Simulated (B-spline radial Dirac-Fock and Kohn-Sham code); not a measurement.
## Np³⁸⁺: scattering cross sections and density moments

System: the Np³⁸⁺ ion, [Kr] 4d10 4f9.

These are calculated numbers from a radial finite-basis atomic code; the model is Dirac-Fock orbitals of the configuration average with a finite nucleus.

- Sum of ⟨r⟩: 11.70 bohr
- Sum of ⟨r²⟩: 3.660 bohr²
- Sum of ⟨1/r⟩: 749.77 per bohr
- Langevin diamagnetic susceptibility: -2.90 × 10⁻⁶ cm³/mol
- Lamb shielding (α²/3)Σ⟨1/r⟩: 13310 ppm

Coherent scattering is the Thomson cross section weighted by f₀², without anomalous dispersion; incoherent scattering is Klein-Nishina weighted by S. The Lamb formula is the non-relativistic shielding expression. Electron correlation is left out. A dash stands where the photon energy is too low for the approximation behind that column; near and below the binding energies the other columns are rough too.

| hν (keV) | coherent (b) | incoherent (b) | incoherent per electron (b) |
| --- | --- | --- | --- |
| 1 | 2006 | – | – |
| 5 | 1862 | – | – |
| 8.0478 | 1661 | – | – |
| 17.4793 | 996.4 | 7.042 | 0.128 |
| 30 | 536.6 | 11.92 | 0.217 |
| 100 | 92.20 | 19.85 | 0.361 |
| 500 | 5.301 | 15.15 | 0.276 |
| 1000 | 1.409 | 11.39 | 0.207 |

Incoherent scattering overtakes coherent scattering between 100 and 500 keV.
